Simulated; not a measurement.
Relaxation of TiH3Cl (start shape: trigonal monopyramidal, Cl at the apex). Method: PBE/def2-TZVP, restricted.

Input:
```yaml
crystal:
  periodic: [false, false, false]
  atoms:
    - { symbol: Ti, position_ang: [0.0, 0.0, -0.5092] }
    - { symbol: Cl, position_ang: [0.0, 0.0, 2.0368] }
    - { symbol: H, position_ang: [1.856, 0.0, -0.5092] }
    - { symbol: H, position_ang: [-0.928, 1.6074, -0.5092] }
    - { symbol: H, position_ang: [-0.928, -1.6074, -0.5092] }
basis:
  gaussian: { orbitals: def2-TZVP }
hamiltonian:
  xc: pbe
magnetization:
  spin_polarized: false
relax:
  f_tol: 0.004
  max_steps: 150
  escape_saddle: false
```

Output:

```
[...]
integrals: 0.03 GiB planned
801 factors; their error is unknown
mean field: 0.24 GiB planned
mean field evaluation 1: about -35672.9046 eV, gradient 2.0e1 eV
mean field evaluation 2: about -35666.0002 eV, gradient 5.3e1 eV
mean field evaluation 4: about -35668.8681 eV, gradient 5.3e1 eV
mean field evaluation 8: about -35674.0408 eV, gradient 3.8e-4 eV
mean field -35674.04076023 eV, -1310.9968172050 hartree, gradient 1.0e-5 eV, S^2 0.000000; 0 other end points of the search recorded, 0 dependent functions left out
the calculation of the forces begins
reference -35674.04080458 eV, -1310.9968188348 hartree; 21, 21 occupied and 79, 79 virtual orbitals, 801 factors
relax step   1: F+E_penalty+E_count = -35674.04076023 eV  Δ(F+E_penalty+E_count) = +0.000e0 eV  max|allowed force component| = 3.958e0 eV/Å  Δτ_max = 0.0000 Å  (45 SCF iters, accepted)
these checks for a lower state are left out or cut short: starts, cluster_reference, orbital_swaps, neighbouring_geometries, increment
integrals: 0.03 GiB planned
801 factors; their error is unknown
mean field: 0.24 GiB planned
mean field evaluation 16: about -35675.2164 eV, gradient 1.2e-1 eV
mean field -35675.21646190 eV, -1311.0400234444 hartree, gradient 2.6e-5 eV, S^2 0.000000; 0 other end points of the search recorded, 0 dependent functions left out
the calculation of the forces begins
reference -35675.21650687 eV, -1311.0400250971 hartree; 21, 21 occupied and 79, 79 virtual orbitals, 801 factors
relax step   2: F+E_penalty+E_count = -35675.21646190 eV  Δ(F+E_penalty+E_count) = -1.176e0 eV  max|allowed force component| = 1.931e0 eV/Å  Δτ_max = 0.1947 Å  (36 SCF iters, accepted)
these checks for a lower state are left out or cut short: starts, cluster_reference, orbital_swaps, neighbouring_geometries, increment
integrals: 0.03 GiB planned
801 factors; their error is unknown
mean field: 0.24 GiB planned
mean field -35675.41323408 eV, -1311.0472546890 hartree, gradient 1.3e-5 eV, S^2 0.000000; 0 other end points of the search recorded, 0 dependent functions left out
the calculation of the forces begins
reference -35675.41327972 eV, -1311.0472563660 hartree; 21, 21 occupied and 79, 79 virtual orbitals, 801 factors
relax step   3: F+E_penalty+E_count = -35675.41323408 eV  Δ(F+E_penalty+E_count) = -1.968e-1 eV  max|allowed force component| = 2.007e0 eV/Å  Δτ_max = 0.1975 Å  (37 SCF iters, accepted)
these checks for a lower state are left out or cut short: starts, cluster_reference, orbital_swaps, neighbouring_geometries, increment
integrals: 0.03 GiB planned
801 factors; their error is unknown
mean field: 0.24 GiB planned
mean field evaluation 32: about -35675.4970 eV, gradient 7.4e-2 eV
mean field -35675.48777307 eV, -1311.0499939461 hartree, gradient 4.0e-6 eV, S^2 0.000000; 0 other end points of the search recorded, 0 dependent functions left out
the calculation of the forces begins
reference -35675.48781824 eV, -1311.0499956060 hartree; 21, 21 occupied and 79, 79 virtual orbitals, 801 factors
relax step   4: F+E_penalty+E_count = -35675.48777307 eV  Δ(F+E_penalty+E_count) = -7.454e-2 eV  max|allowed force component| = 1.241e-1 eV/Å  Δτ_max = 0.0520 Å  (32 SCF iters, accepted)
these checks for a lower state are left out or cut short: starts, cluster_reference, orbital_swaps, neighbouring_geometries, increment
integrals: 0.03 GiB planned
801 factors; their error is unknown
mean field: 0.24 GiB planned
mean field -35675.50044834 eV, -1311.0504597538 hartree, gradient 1.8e-5 eV, S^2 0.000000; 0 other end points of the search recorded, 0 dependent functions left out
the calculation of the forces begins
reference -35675.50049342 eV, -1311.0504614106 hartree; 21, 21 occupied and 79, 79 virtual orbitals, 801 factors
relax step   5: F+E_penalty+E_count = -35675.50044834 eV  Δ(F+E_penalty+E_count) = -1.268e-2 eV  max|allowed force component| = 5.096e-2 eV/Å  Δτ_max = 0.0467 Å  (31 SCF iters, accepted)
these checks for a lower state are left out or cut short: starts, cluster_reference, orbital_swaps, neighbouring_geometries, increment
integrals: 0.03 GiB planned
801 factors; their error is unknown
mean field: 0.24 GiB planned
mean field -35675.50110153 eV, -1311.0504837579 hartree, gradient 1.5e-5 eV, S^2 0.000000; 0 other end points of the search recorded, 0 dependent functions left out
the calculation of the forces begins
reference -35675.50114659 eV, -1311.0504854139 hartree; 21, 21 occupied and 79, 79 virtual orbitals, 801 factors
relax step   6: F+E_penalty+E_count = -35675.50110153 eV  Δ(F+E_penalty+E_count) = -6.532e-4 eV  max|allowed force component| = 7.024e-3 eV/Å  Δτ_max = 0.0135 Å  (32 SCF iters, accepted)
these checks for a lower state are left out or cut short: starts, cluster_reference, orbital_swaps, neighbouring_geometries, increment
integrals: 0.03 GiB planned
801 factors; their error is unknown
mean field: 0.24 GiB planned
mean field -35675.50110288 eV, -1311.0504838078 hartree, gradient 2.2e-5 eV, S^2 0.000000; 0 other end points of the search recorded, 0 dependent functions left out
the calculation of the forces begins
reference -35675.50114794 eV, -1311.0504854636 hartree; 21, 21 occupied and 79, 79 virtual orbitals, 801 factors
relax step   7: F+E_penalty+E_count = -35675.50110288 eV  Δ(F+E_penalty+E_count) = -1.357e-6 eV  max|allowed force component| = 1.210e-3 eV/Å  Δτ_max = 0.0004 Å  (21 SCF iters, accepted)
integrals: 0.03 GiB planned
801 factors; their error is unknown
mean field: 0.24 GiB planned
mean field evaluation 64: about -35673.7330 eV, gradient 2.8e1 eV
mean field -35675.50110288 eV, -1311.0504838078 hartree, gradient 2.2e-5 eV, S^2 0.000000; 1 other end points of the search recorded, 0 dependent functions left out
the calculation of the forces begins
reference -35675.50114794 eV, -1311.0504854636 hartree; 21, 21 occupied and 79, 79 virtual orbitals, 801 factors
Total energy: -35675.50114794 eV, -1311.0504854636 hartree
Atom 0 at     0.000007     0.000000    -0.121756 Å, force     0.000003     0.000000    -0.001210 eV/Å
Atom 1 at    -0.000009    -0.000000     2.045754 Å, force    -0.000002    -0.000000     0.001024 eV/Å
Atom 2 at     1.625079     0.000000    -0.641340 Å, force     0.000039     0.000000     0.000060 eV/Å
Atom 3 at    -0.812538     1.407351    -0.641329 Å, force    -0.000020     0.000032     0.000063 eV/Å
Atom 4 at    -0.812538    -1.407351    -0.641329 Å, force    -0.000020    -0.000032     0.000063 eV/Å
Dipole moment:     0.000006     0.000000    -0.096069 e Å
```

Vibrations at the relaxed geometry, end of the output:

```
integrals: 0.03 GiB planned
801 factors; their error is unknown
mean field: 0.24 GiB planned
mean field -35675.50109777 eV, -1311.0504836200 hartree, gradient 1.8e-6 eV, S^2 0.000000; 0 other end points of the search recorded, 0 dependent functions left out
the calculation of the forces begins
reference -35675.50114283 eV, -1311.0504852758 hartree; 21, 21 occupied and 79, 79 virtual orbitals, 801 factors
Total energy: -35675.50114794 eV, -1311.0504854636 hartree
Atom 0 at     0.000007     0.000000    -0.121756 Å, force     0.000001     0.000000    -0.001209 eV/Å
Atom 1 at    -0.000009     0.000000     2.045754 Å, force    -0.000002     0.000000     0.001023 eV/Å
Atom 2 at     1.625079     0.000000    -0.641340 Å, force     0.000040    -0.000000     0.000060 eV/Å
Atom 3 at    -0.812538     1.407351    -0.641329 Å, force    -0.000020     0.000032     0.000063 eV/Å
Atom 4 at    -0.812538    -1.407351    -0.641329 Å, force    -0.000020    -0.000032     0.000063 eV/Å
Dipole moment:     0.000005    -0.000000    -0.096069 e Å
Vibrations: 350.35 350.44 418.33 584.41 584.43 590.55 1693.37 1693.38 1717.49 cm⁻¹, zero-point energy 0.494867 eV
```

Outcome: the intended bonds are there, in a shape that is tetrahedral; minimum. Bonds are judged by distance (1.2 times the sum of covalent radii, 1.32 for bridging hydrogen, 1.5 where pieces are held stiffly; atoms across a flat four-ring of two O, N, S or halogen bridges, and doubly bridged s-block atoms, are not joined).
